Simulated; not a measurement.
Isoelectronic series with 2 electrons, each ion in its NIST ground configuration. All-electron calculation, scalar-relativistic Kohn-Sham, PBE, spin-polarised, spherical densities, finite nucleus; Fermi nuclear charge, rms radius of each element as measured or else 0.836 A^(1/3) + 0.57 fm. Program: a radial shooting solver on a logarithmic mesh with Libxc functionals. Total energies (hartree) and mean radii <r> (bohr):

ion    configuration  E (hartree)       1s
He              [He]     -2.89307   0.9458
Ne8+            [He]    -93.91468   0.1561
Ar16+           [He]   -314.03075  0.08477
Fe24+           [He]   -665.57267  0.05791
Se32+           [He]  -1152.36232  0.04374
Mo40+           [He]  -1779.93100  0.03492
Sn48+           [He]  -2555.84837  0.02887
Ce56+           [He]   -3490.2170  0.02443
Dy64+           [He]   -4596.3638  0.02101
W72+            [He]   -5892.0888  0.01826
Pb80+           [He]   -7401.1478  0.01598
Th88+           [He]   -9155.5254  0.01404
Cf96+           [He]  -11201.3541  0.01234

Cost: 13 timed runs behind this took 0.05 to 0.06 s of wall time each (median 0.05 s), on one thread (processor not recorded).
